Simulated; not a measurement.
The einsteinium ion Es35+, 64 electrons, occupied as [Kr] 4d10 4f14 5s2 5p2. Method: Dirac Kohn-Sham, PBE, spin-unpolarised, spherical densities, finite nucleus; open shells fill j = l - 1/2 first; Fermi nuclear charge, rms radius 5.85 fm (estimated from 0.836 A^(1/3) + 0.57 fm); computed with a radial shooting solver on a logarithmic mesh with Libxc functionals.

Normalised radial functions P(r) = r R(r) (large component), r in bohr:

r,4d3/2,5s1/2,5p1/2
0.001115,0.0003,0.2262,0.0509
0.00144,0.0006,0.2588,0.0637
0.001875,0.0010,0.2929,0.0807
0.002422,0.0017,0.3238,0.1020
0.003154,0.0030,0.3492,0.1307
0.004074,0.0054,0.3614,0.1667
0.005305,0.0100,0.3526,0.2141
0.006853,0.0180,0.3132,0.2713
0.008923,0.0331,0.2297,0.3414
0.01153,0.0594,0.0997,0.4156
0.01501,0.1071,-0.0823,0.4865
0.01939,0.1856,-0.2836,0.5274
0.02525,0.3161,-0.4641,0.5044
0.03261,0.5048,-0.5323,0.3770
0.04246,0.7632,-0.4016,0.1082
0.05485,1.0365,-0.0475,-0.2592
0.07142,1.2328,0.4386,-0.6165
0.09226,1.1678,0.7398,-0.7176
0.1201,0.6608,0.5317,-0.3619
0.1552,-0.2613,-0.2024,0.3575
0.2021,-1.3372,-0.9505,0.9731
0.261,-1.9808,-0.8768,0.8164
0.3399,-1.8841,0.2065,-0.2236
0.4391,-1.2365,1.3806,-1.3358
0.5717,-0.5292,1.6588,-1.6425
0.7385,-0.1431,1.0321,-1.0732
0.9616,-0.0197,0.3352,-0.3754
1.242,-0.0013,0.0550,-0.0678
1.617,0.0000,0.0034,-0.0048

4d3/2: eigenvalue -2049.8 eV, 1 radial node at r = 0.145 bohr, <r> = 0.307 bohr, 90 % of the charge inside 0.453 bohr. 5s1/2: eigenvalue -1389.1 eV, 4 radial nodes at r = 0.0134, 0.0563, 0.146, 0.326 bohr, <r> = 0.536 bohr, 90 % of the charge inside 0.748 bohr. 5p1/2: eigenvalue -1308.0 eV, 3 radial nodes at r = 0.0460, 0.138, 0.324 bohr, <r> = 0.544 bohr, 90 % of the charge inside 0.763 bohr.

The calculation behind this needed 0.13 s of wall time on one thread (processor not recorded).
